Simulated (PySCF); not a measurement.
## Correlation energy of Th⁶³⁺ (thorium, charge +63)

Starting occupation: [Ar] 3d9, 3d3/2 with m_j = -3/2, -1/2, +1/2, +3/2, 3d5/2 with m_j = -3/2, -1/2, +1/2, +3/2, +5/2. Computed with PySCF 2.14 in an even-tempered Gaussian basis (15 s from 21 bohr⁻², ratio 2.8; 13 p from 27 bohr⁻², ratio 2.8; 8 d from 27 bohr⁻², ratio 2.8; 3 f from 96 bohr⁻², ratio 3), with X2C-1e with screened-nucleus spin-orbit coupling, Gaussian nucleus. Frozen: [Ne]; 17 electrons correlated; the 72 highest virtual spinors left out.

MP2 pair energies summed by pair of shells (mhartree):

```tsv
pair	energy	share (%)
3d3/2-3d5/2	-153.19	24.5
3d5/2-3d5/2	-86.78	13.9
3d5/2-3p3/2	-78.11	12.5
3d3/2-3p3/2	-58.74	9.4
3d3/2-3d3/2	-56.71	9.1
3d5/2-3p1/2	-28.59	4.6
3p1/2-3p3/2	-27.89	4.5
3p3/2-3p3/2	-27.51	4.4
3d5/2-3s1/2	-24.81	4.0
3d3/2-3p1/2	-22.38	3.6
3d3/2-3s1/2	-20.33	3.3
3p3/2-3s1/2	-18.71	3.0
3p1/2-3s1/2	-9.93	1.6
3p1/2-3p1/2	-6.77	1.1
3s1/2-3s1/2	-4.81	0.8
```

Total MP2 correlation energy: -625.27 mhartree.

At this charge the one-electron X2C treatment keeps the bare 1/r₁₂, with no two-electron picture change or Breit term. The effect here is smaller than on the frozen 1s shell.
